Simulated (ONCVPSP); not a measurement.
Configuration tests for Mn (Z = 25) (ONCV)

| Quantity | Value |
| --- | --- |
| Element | Mn (Z = 25) |
| Generator | ONCVPSP 4.0.1 |
| Type | optimised norm-conserving Vanderbilt (ONCV) |
| Functional | PBE |
| Relativity | scalar-relativistic |
| Frozen core | [Ne] 3s2 |
| Valence charge | 13 |
| Reference configuration | 3p6 3d5 4s1.5 4p0.5 |
| Partial waves | 4s: rc 2.00 bohr, ncon 3, nbas 7, qcut 2.5 1/bohr, 2 projectors, debl 0.7 Ha; 3p+4p: rc 1.50 bohr, ncon 4, nbas 8, qcut 11.1 1/bohr, 2 projectors; 3d: rc 0.95 bohr, ncon 3, nbas 7, qcut 8.4 1/bohr, 2 projectors, debl 3.5 Ha; f scattering state at 0.29 Ha: rc 2.10 bohr, ncon 3, nbas 6, qcut 5.3 1/bohr, 1 projector |
| Local potential | polynomial inside 0.75 bohr (lpopt 4, dvloc0 0 Ha) |
| Core correction | none |

Energies are relative to the spin-unpolarised reference configuration 3p6 3d5 4s1.5 4p0.5; without spin polarisation the order of configurations can differ from experiment.

```csv
valence configuration,charge,ΔE all-electron (eV),error AE − PS (meV)
3p6 3d5 4s2 4p0,0,-1.898,-1.0
3p6 3d5 4s1 4p0,+1,6.518,-0.9
3p6 3d5 4s0 4p0,+2,22.117,-8.1
3p6 3d5 4s0 4p2,0,6.032,-12
```

Levels in the configuration 3p6 3d5 4s0 4p2:

| level | all-electron (eV) | pseudo (eV) |
| --- | --- | --- |
| 3p | -57.659 | -57.541 |
| 3d | -9.696 | -9.647 |
| 4p | -2.728 | -2.729 |

Note: ghosts flagged at negative energy: s at -106.3 eV; GHOST(+) flagged for f at 53.0 eV. A true bound ghost makes a file unfit for plane-wave use.

Cost: the ONCVPSP run behind this took 4.4 s (wall time) on one thread (processor not recorded).
